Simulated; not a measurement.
All-electron atom: Am III in [Rn] 5f6.5 6d0.5 (fractional occupations, a model configuration). Calculated with a radial shooting solver on a logarithmic mesh with Libxc functionals: Dirac Kohn-Sham, LDA (Slater exchange, Perdew-Zunger correlation), spin-unpolarised, spherical densities, point nucleus; open shells fill j = l - 1/2 first.

Radial electron density D(r) = 4 pi r^2 rho(r):

r (bohr)   D(r) (e/bohr)
0.0008504          22.65
0.000998           27.73
0.001162           33.44
0.001363           40.51
0.0016             48.75
0.001863           57.70
0.002186           68.29
0.002565           79.97
0.002986           91.84
0.003504           104.8
0.004079           116.9
0.004787           128.8
0.005618           138.9
0.00654            145.9
0.007675           149.8
0.009007           149.7
0.01049            146.2
0.0123             140.2
0.01444            134.1
0.01681            131.0
0.01973            133.3
0.02315            142.6
0.02695            156.9
0.03163            173.0
0.03711            183.9
0.04321            184.1
0.0507             173.4
0.0595             158.3
0.06927            150.3
0.08129            155.9
0.09463            170.8
0.111              181.2
0.1303             171.5
0.1517             145.3
0.178              119.7
0.2089             115.0
0.2432             126.4
0.2854             132.1
0.3349             114.8
0.3899             84.39
0.4576             57.66
0.537              46.19
0.6251             43.30
0.7336             38.86
0.8609             30.74
1.002              22.92
1.176              17.04
1.38               13.06
1.607              9.790
1.886              6.505
2.195              3.860
2.576              1.914
3.023             0.8163
3.519             0.3208
4.13              0.1077
4.846            0.03245
5.642           0.009048
6.621           0.001897
7.77           0.0002929

D(r) has 4 maxima, at r = 0.00825, 0.0402, 0.113, 0.276 bohr, and minima at 0.0172, 0.0709, 0.199 bohr, inside which lie 2.09, 10.89, 30.27 electrons.

Time and hardware: the run behind this needed 0.3 s of wall time on one thread (processor not recorded).
